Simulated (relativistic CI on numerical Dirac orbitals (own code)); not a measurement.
## Level scheme of Ta XI

Calculated at this level of theory: Dirac-Coulomb-Breit CI, KLI orbitals optimised for each configuration, a model potential for QED, unscaled Slater integrals (own radial code, finite nucleus).

Configurations in the expansion (outside the closed core [Kr] 4d10): 4f13 5s2 5p2, 4f12 5s2 5p3, 4f14 5s2 5p, 4f13 5s 5p3, 4f13 5s2 5p 5d, 4f12 5s 5p4, 4f14 5s 5p2, 4f14 5s2 5d, 4f13 5s 5p2 5d, 4f14 5p3, 4f12 5s2 5p2 5d, 4f13 5s2 5p 5f, 4f14 5s2 6s, 4f11 5s2 5p3 6s, 4f13 5s2 5p 6s, 4f13 5s2 5p 5g, 4f12 5s2 5p2 6s, 4f13 5s 5p2 5f, 4f13 5s2 5p 6p, 4f14 5p2 5d, 4f14 5s 5p 6p, 4f14 5s 5p 5f, 4f14 5s2 5g, 4f13 5s2 5d 6p, 4f13 5s 5p2 6s, 4f13 5p4, 4f12 5p5, 4f13 5s2 5d2, 4f14 5s 5d2, 4f13 5s 5d3, 4f14 5s 5p 5d, 4f14 5p 5d2, 4f14 5s2 6p, 4f14 5s 5d 6p, 4f14 5s2 5f, 4f14 5s 5d 5f, 4f14 5s 5p 6s, 4f14 5s 5d 6s, 4f14 5p 5d 6s, 4f13 5s2 5f2, 4f14 5s 5f2, 4f13 5s 5d 5f2, 4f13 5s2 5d 6s, 4f13 5s 5d2 6s, 4f13 5s2 6s2, 4f14 5s 6s2, 4f13 5s 5d 6s2. Double excitations out of closed p, d and f shells are left out; levels of such configurations are missing from the list, as are those of other unlisted configurations, and high levels can miss mixing partners. Some configurations lack a partner that the ground configuration has and come out too high, among them 4f12 5s2 5p2 5d, 4f12 5s2 5p2 6s, 4f13 5s 5p2 5f, 4f13 5s 5p2 6s.

| No. | Configuration | Term | J | E (eV) | % | Next component (%) |
| --- | --- | --- | --- | --- | --- | --- |
| 1 | 4f13 5p2(1S) | 2F° | 7/2 | 0.0000 | 30 | 26 4F° |
| 2 | 4f13 5p2(3P) | 4G° | 5/2 | 2.2891 | 32 | 30 2F° |
| 3 | 4f12(3H) 5p3(2P°) | 4I° | 15/2 | 5.9645 | 46 | 38 6H° |
| 4 | 4f12(3F) 5p3(2P°) | 4G° | 11/2 | 6.7224 | 27 | 26 4H° |
| 5 | 4f12(3H) 5p3(2P°) | 2G° | 9/2 | 6.7288 | 25 | 20 4G° |
| 6 | 4f14 5s2 5p | 2P° | 1/2 | 7.1439 | 86 | 8 4f13 5s2 5p2 2P° |
| 7 | 4f12(3H) 5p3(2P°) | 4H° | 13/2 | 7.3396 | 47 | 33 6H° |
| 8 | 4f12(3H) 5p3(2P°) | 4G° | 7/2 | 7.5474 | 26 | 17 2F° |
| 9 | 4f12(3F) 5p3(2P°) | 4F° | 9/2 | 7.5658 | 33 | 21 2G° |
| 10 | 4f12(3H) 5p3(2P°) | 4G° | 5/2 | 7.8311 | 33 | 25 2F° |
| 11 | 4f12(3F) 5p3(2P°) | 4G° | 11/2 | 8.1328 | 29 | 21 2H° |
| 12 | 4f12(3F) 5p3(2P°) | 4F° | 7/2 | 8.3288 | 20 | 17 4D° |
| 13 | 4f12(3H) 5p3(2P°) | 4I° | 13/2 | 8.5461 | 33 | 21 4H° |
| 14 | 4f12 5s2 5p3 | 4H° | 9/2 | 9.0491 | 18 | 17 2H° |
| 15 | 4f13 5p2(3P) | 4F° | 9/2 | 9.1074 | 41 | 14 4G° |
| 16 | 4f12(3F) 5p3(2P°) | 4D° | 3/2 | 9.1537 | 20 | 17 6F° |
| 17 | 4f12(3F) 5p3(4S°) | 2F° | 5/2 | 9.2011 | 20 | 18 6F° |
| 18 | 4f12 5s2 5p3 | 4F° | 5/2 | 9.2860 | 13 | 12 2F° |
| 19 | 4f12(3H) 5p3(2P°) | 4H° | 11/2 | 9.5267 | 28 | 21 6H° |
| 20 | 4f12 5s2 5p3 | 4G° | 7/2 | 9.8955 | 20 | 16 6F° |
| 21 | 4f13 5p2(3P) | 2F° | 5/2 | 9.9017 | 27 | 22 4F° |
| 22 | 4f12(3H) 5p3(4S°) | 2H° | 11/2 | 9.9439 | 26 | 22 2I° |
| 23 | 4f13 5p2(3P) | 4F° | 3/2 | 10.0885 | 60 | 11 2D° |
| 24 | 4f12(3F) 5p3(2P°) | 4D° | 1/2 | 10.1147 | 41 | 35 6F° |
| 25 | 4f12(3F) 5p3(2P°) | 2F° | 7/2 | 10.1366 | 26 | 18 4G° |
| 26 | 4f12(1G) 5p3(4S°) | 4G° | 9/2 | 10.1746 | 21 | 19 2H° |
| 27 | 4f12(3F) 5p3(2P°) | 2F° | 5/2 | 10.3379 | 22 | 15 4F° |
| 28 | 4f13 5p2(3P) | 2G° | 7/2 | 10.5629 | 29 | 19 4D° |
| 29 | 4f12(3F) 5p3(4S°) | 4F° | 9/2 | 10.7240 | 21 | 20 4G° |
| 30 | 4f12 5s2 5p3 | 4F° | 3/2 | 10.7553 | 23 | 23 4f13 5s2 5p2 2P° |
| 31 | 4f12(3F) 5p3(2P°) | 2G° | 7/2 | 11.0822 | 21 | 21 2F° |
| 32 | 4f13 5p2(1D) | 2H° | 11/2 | 11.1157 | 54 | 34 4G° |
| 33 | 4f12(3F) 5p3(4S°) | 4F° | 3/2 | 11.2289 | 22 | 16 4f13 5s2 5p2 2P° |
| 34 | 4f12(3F) 5p3(4S°) | 4F° | 5/2 | 11.3402 | 24 | 18 2D° |
| 35 | 4f12(1I) 5p3(2P°) | 2H° | 9/2 | 11.5243 | 30 | 21 4f13 5s2 5p2 2H° |
| 36 | 4f12(3H) 5p3(2P°) | 4H° | 7/2 | 11.5971 | 23 | 17 4f13 5s2 5p2 2F° |
| 37 | 4f13 5p2(1D) | 2D° | 5/2 | 11.8654 | 30 | 18 4f12 5s2 5p3 4G° |
| 38 | 4f12(1G) 5p3(2P°) | 2H° | 11/2 | 11.8926 | 25 | 20 2I° |
| 39 | 4f13 5p2(1D) | 2F° | 7/2 | 12.1842 | 29 | 26 4D° |
| 40 | 4f13 5p2(3P) | 2F° | 7/2 | 12.2332 | 33 | 31 4G° |
| 41 | 4f13 5p2(1D) | 2G° | 9/2 | 12.4219 | 33 | 16 4f12 5s2 5p3 2H° |
| 42 | 4f12(3P) 5p3(2P°) | 2P° | 1/2 | 12.5474 | 31 | 27 4f13 5s2 5p2 2P° |
| 43 | 4f12(3P) 5p3(2P°) | 4P° | 5/2 | 12.6245 | 23 | 19 4f13 5s2 5p2 2D° |
| 44 | 4f13 5p2(3P) | 4G° | 5/2 | 12.7224 | 32 | 20 2F° |
| 45 | 4f13 5p2(3P) | 4G° | 9/2 | 12.8320 | 21 | 15 2G° |
| 46 | 4f12(1I) 5p3(2P°) | 2K° | 15/2 | 13.1804 | 52 | 31 4I° |
| 47 | 4f12(3P) 5p3(2P°) | 4D° | 7/2 | 13.2168 | 26 | 21 6P° |
| 48 | 4f12(1D) 5p3(2P°) | 2P° | 3/2 | 13.5502 | 24 | 23 4D° |
| 49 | 4f12(1D) 5p3(2P°) | 2P° | 1/2 | 13.7639 | 26 | 21 4D° |
| 50 | 4f12(1D) 5p3(4S°) | 4D° | 3/2 | 13.9584 | 25 | 19 6P° |
| 51 | 4f13 5p2(1D) | 2G° | 7/2 | 14.2473 | 46 | 13 2F° |
| 52 | 4f12(1D) 5p3(4S°) | 4D° | 5/2 | 14.3641 | 20 | 19 2F° |
| 53 | 4f12(1I) 5p3(2P°) | 2H° | 9/2 | 14.4038 | 29 | 25 4f13 5s2 5p2 2H° |
| 54 | 4f13 5p2(1D) | 2D° | 3/2 | 14.4249 | 41 | 20 4D° |
| 55 | 4f13 5p2(1D) | 2F° | 5/2 | 14.6522 | 30 | 16 4D° |
| 56 | 4f12(1I) 5p3(4S°) | 4I° | 11/2 | 14.8956 | 42 | 40 2I° |
| 57 | 4f12(1I) 5p3(4S°) | 4I° | 13/2 | 15.3656 | 45 | 35 2I° |
| 58 | 4f12(3P) 5p3(4S°) | 4P° | 1/2 | 15.3708 | 50 | 14 4D° |
| 59 | 4f12(3P) 5p3(4S°) | 4P° | 5/2 | 15.5060 | 23 | 20 4D° |
| 60 | 4f12(1D) 5p3(4S°) | 4D° | 7/2 | 15.5515 | 31 | 23 2F° |
| 61 | 4f12(3P) 5p3(2P°) | 2D° | 3/2 | 15.7025 | 26 | 21 2P° |
| 62 | 4f12(3P) 5p3(4S°) | 4P° | 3/2 | 15.9535 | 24 | 22 6P° |
| 63 | 4f12(3H) 5p3(4S°) | 6H° | 15/2 | 16.3720 | 49 | 24 4I° |
| 64 | 4f12(1D) 5p3(2P°) | 2P° | 1/2 | 17.2177 | 33 | 31 4D° |
| 65 | 4f12(3H) 5p3(2D°) | 4H° | 13/2 | 17.3570 | 54 | 21 6H° |
| 66 | 4f12(3H) 5p3(2D°) | 4G° | 11/2 | 17.7949 | 29 | 24 6F° |
| 67 | 4f12(3H) 5p3(4S°) | 2H° | 9/2 | 17.9579 | 28 | 27 4F° |
| 68 | 4f12(3H) 5p3(2D°) | 4G° | 11/2 | 18.0931 | 45 | 17 2H° |
| 69 | 4f14 5s2 5p | 2P° | 3/2 | 18.3811 | 66 | 12 4f12 5s2 5p3 2P° |
| 70 | 4f12(3F) 5p3(4S°) | 4F° | 7/2 | 18.5800 | 26 | 20 2F° |

Energies count from the lowest computed level; ° marks odd parity. Percentages are summed over parent terms; the parents shown are those of the largest component, closed shells are left out there.

The mean weight of the leading LS term, summed over parents, in these 70 levels is 32 %, and that of the leading jj configuration (from the same eigenvectors) 64 %, so jj coupling describes them better and the LS labels are nominal.

At this charge transitions that keep the count of f electrons are usually good to a few per cent. Terms inside the open d or f shell come out 10 to 20 % too wide with unscaled integrals. Levels and lines within the n = 5 or 6 shells can be off by up to 10 % or somewhat more, and those that change n by about 2 %, since core polarisation is missing. Levels that differ in their count of f electrons can be misplaced by several ten thousand cm⁻¹, since the correlation energy of f electrons is missing or only estimated; rates across such gaps can be off by orders of magnitude.

LS names give the leading component of a level, which can be under half, so a name can repeat, a term be missing and a line seem to break the LS rules.

Cost: the run behind this took 12 s (wall time) on one thread of Intel Xeon 6975P-C (Granite Rapids). The host was shared with other jobs, which can slow a run.
